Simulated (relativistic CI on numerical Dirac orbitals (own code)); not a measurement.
What each ingredient does to the levels of Cm⁴⁺

Base calculation: Dirac-Coulomb-Breit CI, KLI orbitals optimised for each configuration, a model potential for QED, valence Slater integrals scaled by 0.85, P86 correlation energy added to each configuration.

CI space (outside the closed core [Rn]): 5f6, 5f5 6d, 5f5 7s, 5f5 7d, 5f5 8s, 5f5 9s, 5f4 7s2, 5f3 6d 7s2, 5f3 7s2 7d, 5f3 7s2 8s, 5f3 7s2 9s. Double excitations out of closed p, d and f shells are left out; levels of such configurations are missing from the list, as are those of other unlisted configurations, and high levels can miss mixing partners.

Variants: (1) Slater integrals left unscaled; (2) no correlation estimate; (3) configuration mixing switched off; (4) QED terms removed. Shifts of the energy above 5f6 7F_0, in cm⁻¹, for the lowest level and the first level of each name with at least 55 % of one term (blank where a level changes its place among those of its configuration and J or its character, or is not in the variant):

| Level | Base | Δ(1) | Δ(2) | Δ(3) | Δ(4) |
| --- | --- | --- | --- | --- | --- |
| 5f6 7F_0 | 0.0 | 0.0 | 0.0 | 0.0 | 0.0 |
| 5f6 7F_1 | 3396.1 | -716.6 | 0.0 | -0.7 | -31.6 |
| 5f6 7F_2 | 6624.6 | -1075.1 | 0.0 | -1.1 | -52.9 |
| 5f6 7F_3 | 9394.5 | -1177.7 | 0.0 | -1.3 | -65.9 |
| 5f6 7F_4 | 11754.5 | -1129.8 | 0.0 | -1.4 | -73.7 |
| 5f6 7F_5 | 13673.1 | -950.6 | 0.0 | -1.3 | -76.5 |
| 5f6 7F_6 | 14810.3 | -491.2 | 0.0 | -1.0 | -68.2 |
| 5f6 5D_2 | 25637.2 | +1278.8 | 0.0 | -0.1 | -75.9 |
| 5f6 5L_7 | 27189.4 | +2228.4 | 0.0 | -1.1 | -60.8 |
| 5f6 5L_8 | 30263.8 | +2152.9 | 0.0 | -1.3 | -74.0 |
| 5f6 5L_9 | 32166.3 | +2168.8 | 0.0 | -1.4 | -81.1 |
| 5f6 5F_1 | 36306.6 | +3127.5 | 0.0 | +0.1 | -77.0 |
| 5f6 3P_1 | 41855.0 | +3481.7 | 0.0 | +1.1 | -90.6 |
| 5f6 3O_11 | 43651.7 | +3852.7 | +0.1 | -1.8 | -91.0 |
| 5f6 3O_12 | 44982.1 | +4006.1 | +0.1 | -1.8 | -92.8 |
| 5f6 5K_9 | 45188.9 | +3830.9 | 0.0 | -1.3 | -96.2 |

At this charge configurations can still be misplaced by up to about 7 % of their energy. Levels and lines within the n = 5 or 6 shells can be off by up to 10 % or somewhat more, and those that change n by about 2 %, since core polarisation is missing.

Ionisation energy from the two ground configurations alone: base 54.01 eV; Slater integrals left unscaled 54.15 eV; no correlation estimate 52.44 eV; QED terms removed 53.97 eV. The NIST ASD value (theoretical) is 51 eV. The gap of more than 2 % comes from missing correlation, or from a tabulated value that is itself an estimate.

LS names give the leading component of a level, which can be under half, so a name can repeat, a term be missing and a line seem to break the LS rules.

Timing: 5 timed runs behind this took 11 to 14 s of wall time each (median 12 s), on one thread of Intel Xeon Platinum 8488C (Sapphire Rapids). The hosts were shared with other jobs.
